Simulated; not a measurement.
Cm44+, 52 electrons, occupied as [Kr] 4d10 4f6 (the NIST ground configuration). All-electron calculation, scalar-relativistic Kohn-Sham, PBE, spin-polarised, spherical densities, finite nucleus; open shells are filled with parallel spins first (spin-orbit coupling, left out, can overturn this in heavy ions); Fermi nuclear charge, rms radius 5.8153 fm. Program: a radial shooting solver on a logarithmic mesh with Libxc functionals.

X-ray form factor f0, the Fourier transform of the density (f0(0) = 52):

| sin(theta)/lambda (1/angstrom) | f0 (electrons) |
|---|---|
| 0.05 | 51.946 |
| 0.1 | 51.786 |
| 0.15 | 51.520 |
| 0.2 | 51.151 |
| 0.25 | 50.683 |
| 0.3 | 50.119 |
| 0.4 | 48.725 |
| 0.5 | 47.019 |
| 0.6 | 45.055 |
| 0.8 | 40.605 |
| 1 | 35.871 |
| 1.25 | 30.209 |
| 1.5 | 25.352 |
| 2 | 18.710 |

The run behind this needed 0.2 s (wall time) on one thread (processor not recorded).
